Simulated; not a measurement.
Species: Pu XLI. Configuration: [Kr] 4d10 4f7 5f1 (not the ground configuration). All-electron calculation, scalar-relativistic Kohn-Sham, PBE, spin-polarised, spherical densities, point nucleus; open shells are filled with parallel spins first (spin-orbit coupling, left out, can overturn this in heavy ions). Program: a radial shooting solver on a logarithmic mesh with Libxc functionals.

X-ray form factor f0, the Fourier transform of the density (f0(0) = 54):

| sin(theta)/lambda (1/angstrom) | f0 (electrons) |
|---|---|
| 0.05 | 53.932 |
| 0.1 | 53.729 |
| 0.15 | 53.393 |
| 0.2 | 52.930 |
| 0.25 | 52.345 |
| 0.3 | 51.645 |
| 0.4 | 49.939 |
| 0.5 | 47.890 |
| 0.6 | 45.584 |
| 0.8 | 40.543 |
| 1 | 35.413 |
| 1.25 | 29.525 |
| 1.5 | 24.644 |
| 2 | 18.180 |

The run behind this took 0.22 s of wall time on one thread (processor not recorded).
